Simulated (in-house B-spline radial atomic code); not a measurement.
The outermost shell (largest non-relativistic mean radius) with and without relativity; Dirac values are averaged over j. Computed with a B-spline radial code for spherical atoms: non-relativistic Hartree-Fock and Dirac-Hartree-Fock, averages of the configuration (point nuclei without relativity, finite nuclei with it).

For ions that NIST doesn't list, the configuration is carried over from the isoelectronic series.

```csv
ion,configuration,outermost shell,radius non-relativistic (bohr),radius Dirac (bohr),radius change (%),level non-relativistic (eV),level Dirac (eV),spin-orbit splitting (eV)
Ca4+,[Ne] 3s2 3p4,3p,1.1679,1.1664,-0.13257,-86.053,-86.1,0.47026
V4+,[Ar] 3d1,?,?,?,?,?,?,?
Cd4+,[Kr] 4d8,4d,1.1412,1.1484,0.62837,-72.143,-71.288,0.86323
Xe4+,[Kr] 4d10 5s2 5p2,?,?,?,?,?,?,?
Ho4+,[Xe] 4f9,5p,1.4509,1.4115,-2.7142,-75.672,-77.672,6.3363
Tm4+,[Xe] 4f11,5p,1.4125,1.3697,-3.0322,-77.686,-80.051,7.1703
At4+,[Xe] 4f14 5d10 6s2 6p1,6p,2.2718,2.1895,-3.6206,-45.700,-47.027,4.539
Pu4+,[Rn] 5f4,?,?,?,?,?,?,?
Rf4+,[Rn] 5f14,6p,1.5333,1.4089,-8.1095,-73.123,-81.419,23.395
Cn4+,[Rn] 5f14 6d6 7s2,7s,2.5322,2.0629,-18.534,-42.754,-54.095,-
Og4+,[Rn] 5f14 6d10 7s2 7p2,7p,2.4347,2.2462,-7.7418,-43.763,-47.431,14.022
```

Task: Fill in the row of V4+.

Result: outermost shell: 3d; radius non-relativistic (bohr): 1.0714; radius Dirac (bohr): 1.0748; radius change (%): 0.32568; level non-relativistic (eV): -65.537; level Dirac (eV): -65.236; spin-orbit splitting (eV): 0.083699.

Task: Fill in the row of Xe4+.

Result: outermost shell: 5p; radius non-relativistic (bohr): 1.9823; radius Dirac (bohr): 1.9583; radius change (%): -1.2102; level non-relativistic (eV): -52.527; level Dirac (eV): -52.969; spin-orbit splitting (eV): 1.8288.

Task: Fill in the row of Pu4+.

Result: outermost shell: 6p; radius non-relativistic (bohr): 1.7464; radius Dirac (bohr): 1.6568; radius change (%): -5.1298; level non-relativistic (eV): -64.112; level Dirac (eV): -67.832; spin-orbit splitting (eV): 12.378.

Cost: 22 timed runs behind this needed 0.03 to 2.2 s of wall time each (median 0.52 s), on one thread (processor not recorded).
